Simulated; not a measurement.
Reaction (ligand exchange at a B–O bond): `BO[SiH](C)F` + `CC(C)N` → `BNC(C)C` + `C[SiH](O)F`

Calculated with an electronic-structure code (gas phase, PBE0-D4/def2-TZVP geometries, no zero-point term in ΔE). CCSD(T)/CBS is the MP2 limit (def2-TZVPP, def2-QZVPP) plus CCSD(T) − MP2 in def2-TZVPP, frozen cores. Each species was taken in one conformer, which may not be the lowest.

```csv
level,ΔE (kJ/mol)
SCS-MP2/def2-TZVPP,-17.4
CCSD(T)/def2-TZVPP,-19.5
MP2/CBS(def2),-21.1
CCSD/CBS(def2),-16.8
```

Q: What does CCSD(T)/CBS give? (Estimate.)

A: Computed: -19.4 kJ/mol. The listed levels differ from it by 2.0, -0.1, -1.7, 2.6 kJ/mol.

Largest T1 diagnostic among the species: 0.012.

In def2-TZVPP, CCSD(T) changes the Hartree–Fock value by −17.3 kJ/mol (the triples alone add −2.5 kJ/mol) and MP2 changes it by −19.0 kJ/mol. From PBE to PBE0 (25 % exact exchange), in def2-TZVPP and without D4, ΔE moves by +3.7 kJ/mol.

CCSD(T)/CBS has its own doubt, a few kJ/mol and more with outer-core shells, so smaller differences from it don't rank the levels.

Wall times of runs on species here (9 to 15 atoms): PBE0-D4/def2-TZVPP single point (4 runs), 2.2 to 2.7 s each; CCSD(T)/def2-TZVPP single point (4 runs), 54 s to 11 min each. They ran on 2 to 4 threads of Arm Neoverse V2 (where recorded). Some hosts were shared with other jobs. The program was a development build.
